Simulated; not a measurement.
Program: an electronic-structure code. Geometries: PBE0-D4/def2-TZVP. ΔE: electronic, gas phase. CCSD(T)/CBS adds triple-zeta CCSD(T) − MP2 to the extrapolated MP2 energy (def2 sets, frozen cores). This one scheme is used for every species. Functionals use def2-TZVPP. B3LYP here is the variant with VWN-RPA as its local correlation; programs differ in this. For Ga outer-core shells are correlated without core-valence functions, which leaves a few kJ/mol of doubt a bond. Scalar relativity is left out up to krypton. One conformer a species, not always the lowest.

Consider the ligand exchange at a Ga–O bond: `C=[CH][Ga]([OH])[SiH3]` + NH₃ → `C=[CH][Ga]([NH2])[SiH3]` + H₂O.

```
             level  ΔE (kJ/mol)
            PBE-D4         19.2
          B3LYP-D4         20.7
           ωB97X-V         21.2
            r2SCAN         21.7
             B3LYP         24.0
SCS-MP2/def2-QZVPP         18.3
      HF/CBS(def2)         25.1
     MP2/CBS(def2)         13.6
```

(1) What does CCSD(T)/CBS give? (Best estimate.)

Largest T1 diagnostic among the species: 0.014.

## Answers

(1) The calculation gave: +14.3 kJ/mol. The listed levels differ from it by 4.9, 6.4, 6.9, 7.4, 9.7, 4.0, 10.8, -0.7 kJ/mol.

The D4 term adds −3.3 kJ/mol with B3LYP and −1.9 kJ/mol with PBE0; it sums over pairs of atoms, weighted by their polarisabilities, and B3LYP, whose exchange is more repulsive, gets the larger term. In def2-TZVPP, CCSD(T) changes the Hartree–Fock value by −6.8 kJ/mol (the triples alone add −0.2 kJ/mol) and MP2 changes it by −7.6 kJ/mol.

CCSD(T)/CBS has its own doubt, a few kJ/mol and more with outer-core shells, so smaller differences from it don't rank the levels.

Wall-clock times of runs on species here (3 to 13 atoms): PBE0-D4/def2-TZVPP single point (4 runs), 0.2 to 2.5 s each on 2 to 4 threads, plus one NVIDIA H100 GPU for one of the runs; MP2/def2-QZVPP single point (2 runs), 5.5 to 19 s each on 2 to 4 threads, plus one NVIDIA H100 GPU for one of the runs. They ran on AMD EPYC 7R13 or Intel Xeon Platinum 8581C (where recorded). Some hosts and some GPUs were shared, so the times are rough. The program was a development build.
